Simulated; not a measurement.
Results of a calculation; reference values are marked as such.
All-electron atom: neutral krypton in [Ar] 3d10 4s1 4p6 4d1 (not the ground configuration). Code: a radial shooting solver on a logarithmic mesh with Libxc functionals. Model: scalar-relativistic Kohn-Sham, RPBE, spin-unpolarised, spherical densities, point nucleus.

Local quantities along the radius. ELF = 1/(1 + alpha^2) is the electron localisation function; alpha = (tau - tau_W)/tau_unif compares the Pauli kinetic energy density with that of the uniform gas. tau is taken from the large components.

```
   r/bohr * ELF (the largest magnitude, 1, reaches the edge; | marks zero)
 0.002615 |                                                      *
 0.003068 |                                                      *
 0.003601 |                                                      *
 0.004192 |                                                      *
 0.004919 |                                                      *
 0.005772 |                                                      *
 0.006774 |                                                      *
 0.007886 |                                                      *
 0.009254 |                                                      *
  0.01086 |                                                      *
  0.01274 |                                                      *
  0.01484 |                                                      *
  0.01741 |                                                      *
  0.02043 |                                                     *
  0.02398 |                                                     *
  0.02791 |                                                   *
  0.03276 |                                                *
  0.03844 |                                        *
  0.04511 |                             *
  0.05294 |                    *
  0.06163 |                *
  0.07232 |                 *
  0.08487 |                        *
  0.09959 |                                 *
   0.1159 |                                        *
   0.1361 |                                          *
   0.1597 |                                        *
   0.1874 |                                *
   0.2181 |                    *
    0.256 |             *
   0.3004 |                *
   0.3525 |                            *
   0.4104 |                                      *
   0.4816 |                                          *
   0.5651 |                                         *
   0.6632 |                                    *
   0.7721 |                        *
    0.906 |            *
    1.063 |         *
    1.248 |                  *
    1.464 |                                  *
    1.705 |                                         *
        2 |                                         *
    2.347 |                                    *
    2.755 |                        *
    3.207 |        *
    3.763 | *
    4.416 *
    5.183 *
    6.033 |*
     7.08 |*
    8.309 |*
    9.751 |*
    11.35 |*
    13.32 |*
    15.63 *
    18.34 *
    21.36 *
    25.06 *
```

On this mesh the ELF has minima near r = 0.062, 0.26, 1.1 bohr, which separate the shells, and maxima near 0.14 (0.78), 0.48 (0.77), 2.0 (0.77).

Cost: the run behind this took 0.18 s (wall time) on one thread of Arm Neoverse N1. The host was shared, so the time is rough.
